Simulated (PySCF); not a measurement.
Screening by computed properties: pick the candidate that meets the target.

All species are isolated and taken at one optimised geometry, non-relativistic unless stated. Electronic properties by PySCF.

Dipoles, sizes and rotational constants follow the conformer. The torsions of the flexible species, by atom-mapped SMILES:
- `[CH3:1][c:2]1[p:3][c:4]([Cl:5])[n:6][n:7]1[CH2:8][C:9]([F:10])([F:11])[F:12]`: N6–N7–C8–C9 -88°, N7–C8–C9–F10 -61°
- `[CH3:1][c:2]1[cH:3][cH:4][p:5][c:6]([CH:7]2[CH2:8][CH2:9]2)[cH:10]1`: P5–C6–C7–C8 35°
- `[O:1]=[C:2]([OH:3])[CH:4]1[CH2:5][CH2:6]1`: O1–C2–C4–C5 33°, H–O3–C2–O1 0°
- `[CH:1]#[C:2][CH2:3][P@@:4](=[O:5])([OH:6])[C:7]([CH3:8])([CH3:9])[CH3:10]`: C2–C3–P4–O5 -164°, C3–P4–C7–C8 -178°, H–O6–P4–C3 -118°
- `[CH2:1]=[CH:2][C:3]1=[CH:4][P@@:5]([CH3:6])(=[S:7])[CH:8]=[C:9]1[SiH3:10]`: C1–C2–C3–C4 -145°
- `[CH3:1][C:2]([CH3:3])([CH3:4])[CH2:5][P@H:6](=[S:7])[CH2:8][OH:9]`: C1–C2–C5–P6 166°, C2–C5–P6–S7 -94°, C5–P6–C8–O9 179°, H–O9–C8–P6 -50°
- `[CH2:1]=[CH:2][c:3]1[c:4]([CH3:5])[cH:6][cH:7][p:8][c:9]1[CH3:10]`: C1–C2–C3–C4 89°

Question: Wanted: dipole moment above 1.8 D (PBE0/pcSseg-1) and HOMO energy below -7.3 eV (PBE0/pcSseg-1), at GFN2-xTB geometries. Which candidate meets both?
A. `C#CC[P@@](=O)(O)C(C)(C)C`
B. `O=C(O)C1CC1`
C. `Cc1pc(Cl)nn1CC(F)(F)F`
D. `Cc1ccpc(C2CC2)c1`

Answer: A. Computed values:
| species | dipole moment | HOMO energy |
| --- | --- | --- |
| O=C(O)C1CC1 | 1.64 D | -8.09 eV |
| Cc1ccpc(C2CC2)c1 | 1.92 D | -6.53 eV |
| C#CC[P@@](=O)(O)C(C)(C)C | 2.16 D | -7.40 eV |
| Cc1pc(Cl)nn1CC(F)(F)F | 4.05 D | -7.16 eV |

Question: Wanted: HOMO–LUMO gap between 6.7 eV and 8.3 eV (PBE0/pcSseg-1) and smallest rotational constant above 0.8 GHz (GFN2-xTB), at GFN2-xTB geometries. Which candidate meets both?
A. `C=CC1=C[P@@](C)(=S)C=C1[SiH3]`
B. `Cc1pc(Cl)nn1CC(F)(F)F`
C. `C#CC[P@@](=O)(O)C(C)(C)C`
D. `O=C(O)C1CC1`
E. `CC(C)(C)C[P@H](=S)CO`
F. `C=Cc1c(C)ccpc1C`

Answer: C. Computed values:
```
                      species  HOMO–LUMO gap  smallest rotational constant
C=CC1=C[P@@](C)(=S)C=C1[SiH3]        3.92 eV                     0.470 GHz
              C=Cc1c(C)ccpc1C        5.48 eV                     0.695 GHz
        Cc1pc(Cl)nn1CC(F)(F)F        6.16 eV                     0.358 GHz
         CC(C)(C)C[P@H](=S)CO        7.15 eV                     0.563 GHz
     C#CC[P@@](=O)(O)C(C)(C)C        8.17 eV                     0.833 GHz
                  O=C(O)C1CC1        8.36 eV                     2.383 GHz
```

Time and hardware: 7 timed runs behind this (PBE0/pcSseg-1 NMR shielding; inputs of 12 to 24 atoms) took 11 s to 2.6 min of wall time each (median 63 s), on one thread of Arm Neoverse V1 (where recorded). Some hosts were shared with other jobs.
